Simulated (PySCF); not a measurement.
CH$_{3}$BO, charge -1, doublet (typed; the unrestricted solution is spin-contaminated), geometry from GFN2-xTB (a state made from the parent by changing its charge; the spin is typed, not shown lowest), with bond 5-6 at 1.5 times its length; HF/3-21G (PySCF).

Input for PySCF:
```python
from pyscf import gto, scf

mol = gto.Mole()
mol.atom = '''
    B    -1.23168269   -0.14355173   -0.44830487
    H    -1.75682116   -0.54712582    0.58014082
    H    -1.61456931    0.98335581   -0.71417730
    H    -1.47745118   -0.89102625   -1.38148987
    O     1.48553539    0.21011691    1.15467222
    C     0.35589228    0.00599207   -0.27706167
'''
mol.basis = '3-21g'
mol.charge = -1
mol.spin = 1
mol.verbose = 4
mol.build()

mf = scf.UHF(mol)
mf.kernel()
mo_i, mo_e, stable_i, stable_e = mf.stability(internal=True, external=True, return_status=True, nroots=6, tol=1e-6)
print('internally stable:', stable_i, ' externally stable:', stable_e)
if not stable_i:
    umf = mf.copy()
    umf.scf_summary = {}
    umf.kernel(umf.make_rdm1(mo_i, mf.mo_occ))
```

It wrote (shortened):

```
PySCF version 2.14.0

[INPUT] verbose = 4
[INPUT] num. atoms = 6
[INPUT] num. electrons = 23
[INPUT] charge = -1
[INPUT] spin (= nelec alpha-beta = 2S) = 1
[INPUT] symmetry False subgroup None
[INPUT] Mole.unit = angstrom
[INPUT] Symbol           X                Y                Z      unit          X                Y                Z       unit  Magmom
[...]
nuclear repulsion = 45.2784838494149
number of shells = 21
number of NR pGTOs = 54
number of NR cGTOs = 33
basis = 3-21g
ecp = {}

******** <class 'pyscf.scf.uhf.UHF'> ********
method = UHF
initial guess = minao
damping factor = 0
level_shift factor = 0
DIIS = <class 'pyscf.scf.diis.CDIIS'>
diis_start_cycle = 1
diis_space = 8
diis_damp = 0
SCF conv_tol = 1e-09
SCF conv_tol_grad = None
SCF max_cycles = 50
direct_scf = True
direct_scf_tol = 1e-13
number electrons alpha = 12  beta = 11
Set gradient conv threshold to 3.16228e-05
init E= -137.45336501042

cycle= 1 E= -137.744705959939  delta_E= -0.291  |g|= 0.764  |ddm|= 1.48
cycle= 2 E= -135.937217881491  delta_E= 1.81  |g|= 1.94  |ddm|= 1.79
cycle= 3 E= -138.094138598534  delta_E= -2.16  |g|= 0.128  |ddm|= 1.43
cycle= 4 E= -138.116064129473  delta_E= -0.0219  |g|= 0.0592  |ddm|= 0.184
cycle= 5 E= -138.12803203145  delta_E= -0.012  |g|= 0.0453  |ddm|= 0.147
cycle= 6 E= -138.138705722834  delta_E= -0.0107  |g|= 0.0327  |ddm|= 0.165
cycle= 7 E= -138.145956506577  delta_E= -0.00725  |g|= 0.0177  |ddm|= 0.202
cycle= 8 E= -138.147066211174  delta_E= -0.00111  |g|= 0.0149  |ddm|= 0.0447
cycle= 9 E= -138.148219017664  delta_E= -0.00115  |g|= 0.0134  |ddm|= 0.0522
cycle= 10 E= -138.150001326224  delta_E= -0.00178  |g|= 0.0126  |ddm|= 0.0945
cycle= 11 E= -138.151715337315  delta_E= -0.00171  |g|= 0.00986  |ddm|= 0.0972
cycle= 12 E= -138.152343741667  delta_E= -0.000628  |g|= 0.00916  |ddm|= 0.0416
cycle= 13 E= -138.153952183982  delta_E= -0.00161  |g|= 0.00767  |ddm|= 0.124
cycle= 14 E= -138.154288531047  delta_E= -0.000336  |g|= 0.00685  |ddm|= 0.0288
cycle= 15 E= -138.155593073706  delta_E= -0.0013  |g|= 0.0128  |ddm|= 0.163
cycle= 16 E= -138.155731496245  delta_E= -0.000138  |g|= 0.0065  |ddm|= 0.0244
cycle= 17 E= -138.156090232737  delta_E= -0.000359  |g|= 0.00699  |ddm|= 0.0438
cycle= 18 E= -138.15655453662  delta_E= -0.000464  |g|= 0.00572  |ddm|= 0.0531
cycle= 19 E= -138.156480454693  delta_E= 7.41e-05  |g|= 0.00512  |ddm|= 0.0111
cycle= 20 E= -138.156609500455  delta_E= -0.000129  |g|= 0.00516  |ddm|= 0.0149
cycle= 21 E= -138.156430329591  delta_E= 0.000179  |g|= 0.00541  |ddm|= 0.0205
cycle= 22 E= -138.156310928679  delta_E= 0.000119  |g|= 0.00528  |ddm|= 0.0136
cycle= 23 E= -138.156400486503  delta_E= -8.96e-05  |g|= 0.00518  |ddm|= 0.0124
cycle= 24 E= -138.156423223676  delta_E= -2.27e-05  |g|= 0.00527  |ddm|= 0.00365
cycle= 25 E= -138.156321818461  delta_E= 0.000101  |g|= 0.00483  |ddm|= 0.0172
cycle= 26 E= -138.156450258079  delta_E= -0.000128  |g|= 0.00456  |ddm|= 0.0227
cycle= 27 E= -138.157202655353  delta_E= -0.000752  |g|= 0.0042  |ddm|= 0.111
cycle= 28 E= -138.157755869451  delta_E= -0.000553  |g|= 0.00459  |ddm|= 0.0952
cycle= 29 E= -138.157689465926  delta_E= 6.64e-05  |g|= 0.00403  |ddm|= 0.0153
cycle= 30 E= -138.157322999079  delta_E= 0.000366  |g|= 0.00429  |ddm|= 0.0581
cycle= 31 E= -138.157526927551  delta_E= -0.000204  |g|= 0.0044  |ddm|= 0.0385
cycle= 32 E= -138.157407318914  delta_E= 0.00012  |g|= 0.004  |ddm|= 0.0224
cycle= 33 E= -138.157478115216  delta_E= -7.08e-05  |g|= 0.00397  |ddm|= 0.012
cycle= 34 E= -138.157610469364  delta_E= -0.000132  |g|= 0.004  |ddm|= 0.021
cycle= 35 E= -138.15756201096  delta_E= 4.85e-05  |g|= 0.00395  |ddm|= 0.0087
cycle= 36 E= -138.157497532515  delta_E= 6.45e-05  |g|= 0.00393  |ddm|= 0.0117
cycle= 37 E= -138.157388622823  delta_E= 0.000109  |g|= 0.00393  |ddm|= 0.0184
cycle= 38 E= -138.157463284183  delta_E= -7.47e-05  |g|= 0.00393  |ddm|= 0.0113
cycle= 39 E= -138.157440586854  delta_E= 2.27e-05  |g|= 0.00391  |ddm|= 0.00464
[...]
SCF not converged.
[...]
SCF energy = -138.15779037996 after 50 cycles  <S^2> = 0.88492855  2S+1 = 2.1306605
uhf_internal: lowest eigs of H = [-0.09877926  0.00558463  0.04243853  0.1161061   0.16365963  0.240354  ]
<class 'pyscf.scf.uhf.UHF'> wavefunction has an internal instability
uhf_real2complex: lowest eigs of H = [0.00772718 0.01041655 0.05562938 0.05718592 0.13848382 0.14411713]
<class 'pyscf.scf.uhf.UHF'> wavefunction is stable in the real -> complex stability analysis
uhf_external: lowest eigs of H = [-0.05058914 -0.02550742  0.003925    0.00420977  0.04153817  0.08712165]
<class 'pyscf.scf.uhf.UHF'> wavefunction has an UHF/UKS -> GHF/GKS instability
internally stable: False  externally stable: False

******** <class 'pyscf.scf.uhf.UHF'> ********
method = UHF
initial guess = minao
damping factor = 0
level_shift factor = 0
DIIS = <class 'pyscf.scf.diis.CDIIS'>
diis_start_cycle = 1
diis_space = 8
diis_damp = 0
SCF conv_tol = 1e-09
SCF conv_tol_grad = None
SCF max_cycles = 50
direct_scf = True
direct_scf_tol = 1e-13
number electrons alpha = 12  beta = 11
Set gradient conv threshold to 3.16228e-05
init E= -138.151507946408
cycle= 1 E= -138.164508710061  delta_E= -0.013  |g|= 0.0457  |ddm|= 0.144
cycle= 2 E= -138.169000522907  delta_E= -0.00449  |g|= 0.0312  |ddm|= 0.0758
cycle= 3 E= -138.171695738361  delta_E= -0.0027  |g|= 0.0238  |ddm|= 0.0623
cycle= 4 E= -138.174352401032  delta_E= -0.00266  |g|= 0.0165  |ddm|= 0.0861
cycle= 5 E= -138.176390105895  delta_E= -0.00204  |g|= 0.0142  |ddm|= 0.0854
cycle= 6 E= -138.177857095493  delta_E= -0.00147  |g|= 0.0135  |ddm|= 0.0655
cycle= 7 E= -138.179664579856  delta_E= -0.00181  |g|= 0.0126  |ddm|= 0.0859
cycle= 8 E= -138.181863555711  delta_E= -0.0022  |g|= 0.0104  |ddm|= 0.121
cycle= 9 E= -138.18352177675  delta_E= -0.00166  |g|= 0.00617  |ddm|= 0.139
cycle= 10 E= -138.183691027329  delta_E= -0.000169  |g|= 0.00517  |ddm|= 0.0243
cycle= 11 E= -138.183970460302  delta_E= -0.000279  |g|= 0.00443  |ddm|= 0.0761
cycle= 12 E= -138.183881548753  delta_E= 8.89e-05  |g|= 0.00479  |ddm|= 0.0573
cycle= 13 E= -138.184085974079  delta_E= -0.000204  |g|= 0.0032  |ddm|= 0.0377
cycle= 14 E= -138.184185119995  delta_E= -9.91e-05  |g|= 0.00257  |ddm|= 0.0226
cycle= 15 E= -138.184254955075  delta_E= -6.98e-05  |g|= 0.00265  |ddm|= 0.0195
cycle= 16 E= -138.184400329495  delta_E= -0.000145  |g|= 0.00209  |ddm|= 0.0385
cycle= 17 E= -138.184468166961  delta_E= -6.78e-05  |g|= 0.00194  |ddm|= 0.0196
cycle= 18 E= -138.184565087935  delta_E= -9.69e-05  |g|= 0.00176  |ddm|= 0.0313
cycle= 19 E= -138.184644731473  delta_E= -7.96e-05  |g|= 0.00158  |ddm|= 0.0282
cycle= 20 E= -138.184775802514  delta_E= -0.000131  |g|= 0.00125  |ddm|= 0.0587
cycle= 21 E= -138.184810619443  delta_E= -3.48e-05  |g|= 0.000981  |ddm|= 0.0208
cycle= 22 E= -138.184866197412  delta_E= -5.56e-05  |g|= 0.00116  |ddm|= 0.0564
cycle= 23 E= -138.184867633252  delta_E= -1.44e-06  |g|= 0.000772  |ddm|= 0.00186
cycle= 24 E= -138.184875740729  delta_E= -8.11e-06  |g|= 0.000535  |ddm|= 0.0195
cycle= 25 E= -138.184876908827  delta_E= -1.17e-06  |g|= 0.000181  |ddm|= 0.00448
cycle= 26 E= -138.184877588925  delta_E= -6.8e-07  |g|= 8.91e-05  |ddm|= 0.00524
cycle= 27 E= -138.184877727909  delta_E= -1.39e-07  |g|= 6.09e-05  |ddm|= 0.00192
cycle= 28 E= -138.184877754074  delta_E= -2.62e-08  |g|= 3.49e-05  |ddm|= 0.000479
cycle= 29 E= -138.184877774233  delta_E= -2.02e-08  |g|= 2.82e-05  |ddm|= 0.000523
cycle= 30 E= -138.184877783894  delta_E= -9.66e-09  |g|= 2.09e-05  |ddm|= 0.000289
cycle= 31 E= -138.184877794338  delta_E= -1.04e-08  |g|= 1.62e-05  |ddm|= 0.000392
cycle= 32 E= -138.184877804773  delta_E= -1.04e-08  |g|= 1.06e-05  |ddm|= 0.000645
cycle= 33 E= -138.18487780857  delta_E= -3.8e-09  |g|= 5.96e-06  |ddm|= 0.000513
cycle= 34 E= -138.18487780882  delta_E= -2.51e-10  |g|= 3e-06  |ddm|= 0.000275
Extra cycle  E= -138.184877808842  delta_E= -2.14e-11  |g|= 2.53e-06  |ddm|= 4.84e-06
converged SCF energy = -138.184877808842  <S^2> = 1.6931627  2S+1 = 2.7879474
```

The run did not converge; its last values are not results.
